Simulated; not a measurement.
`C[SiH](S)[AlH][OH]` + CH₃SH → `CS[SiH](C)S` + `[OH][AlH2]`  (cleavage of the Si–Al bond)

Gas-phase electronic energies from the program, PBE0-D4/def2-TZVP geometries. CBS: MP2 limit from def2 TZ/QZ plus the TZ coupled-cluster correction, frozen cores. This one scheme is used for every species. Functionals use def2-TZVPP. B3LYP here is the variant with VWN-RPA as its local correlation; programs differ in this. Each species was taken in one conformer, which may not be the lowest. Close contacts that the SMILES don't draw, and that count in the energies: Al···S 2.63 Å in `C[SiH](S)[AlH][OH]`.

`C[SiH](S)[AlH][OH]`:

Z-matrix (Å, degrees):
```
C
Si 1 1.872
H 1 1.094 2 109.4
H 1 1.092 2 111.1 3 118.9
H 1 1.092 2 111.1 3 -119.6
S 2 2.267 1 109.1 3 176.8
Al 2 2.383 1 130.5 3 -105.3
H 2 1.489 1 110.1 3 68.0
H 6 1.345 2 94.6 1 46.3
O 7 1.703 2 117.1 1 163.3
H 7 1.588 2 120.1 1 -14.7
H 10 0.955 7 122.7 2 161.4
```

CH₃SH:

```xyz
6

C     0.364   -0.117   -0.309
S    -0.340    0.499    1.237
H     0.103   -1.161   -0.479
H     1.446   -0.042   -0.201
H     0.057    0.492   -1.158
H    -1.630    0.329    0.910
```

`CS[SiH](C)S`:

Z-matrix (Å, degrees):
```
C
S 1 1.815
H 1 1.090 2 111.2
H 1 1.089 2 106.9 3 -118.8
H 1 1.090 2 110.6 3 122.6
Si 2 2.125 1 100.6 3 -72.8
S 6 2.145 2 112.0 1 -58.5
C 6 1.863 2 113.8 1 60.2
H 6 1.485 2 103.3 1 -178.2
H 7 1.343 6 94.5 2 -55.2
H 8 1.092 6 109.9 2 57.9
H 8 1.093 6 110.5 2 177.9
H 8 1.092 6 111.1 2 -62.1
```

`[OH][AlH2]`:

```xyz
5

O    -0.108   -1.017    0.659
Al    0.003    0.280   -0.428
H     0.012   -0.925    1.602
H     0.320    1.734    0.115
H    -0.227   -0.072   -1.948
```

| level | ΔE (kJ/mol) |
| --- | --- |
| r2SCAN-D4 | -67.1 |
| B3LYP | -69.3 |
| CCSD/def2-TZVPP | -72.7 |
| MP2/def2-QZVPP | -85.1 |

Task: What does CCSD(T)/CBS give? (Best estimate.)

Result: the program gave: -75.3 kJ/mol. The listed levels differ from it by 8.2, 6.0, 2.6, -9.8 kJ/mol.

Largest T1 diagnostic among the species: 0.012.

The D4 term adds −6.4 kJ/mol with B3LYP and −3.6 kJ/mol with PBE0; it sums over pairs of atoms, weighted by their polarisabilities, and B3LYP, whose exchange is more repulsive, gets the larger term. In def2-TZVPP, CCSD(T) changes the Hartree–Fock value by +17.4 kJ/mol (the triples alone add +1.7 kJ/mol) and MP2 changes it by +6.0 kJ/mol. From PBE to PBE0 (25 % exact exchange), in def2-TZVPP and without D4, ΔE moves by −5.8 kJ/mol.

CCSD(T)/CBS has its own doubt, a few kJ/mol and more with outer-core shells, so smaller differences from it don't rank the levels.

Wall-clock times of runs on species here (5 to 13 atoms): PBE0-D4/def2-TZVPP single point (4 runs), 0.35 to 4.8 s each on 2 to 4 threads; r2SCAN-D4/def2-TZVPP single point (4 runs), 0.65 to 7 s each on 2 to 4 threads; CCSD(T)/def2-QZVPP single point (2 runs), 14 to 30 s each on 2 to 4 threads; PBE0-D4/def2-TZVP relaxation (4 runs), 2.7 to 50 s each on 2 to 4 threads; MP2/def2-QZVPP single point (2 runs), 30 to 35 s each on 4 threads; CCSD(T)/def2-TZVPP single point (4 runs), 1.4 s to 4.7 min each on 2 to 4 threads. They ran on various Arm Neoverse and Intel Xeon processors (where recorded). Some hosts were shared, and the program was a development build.
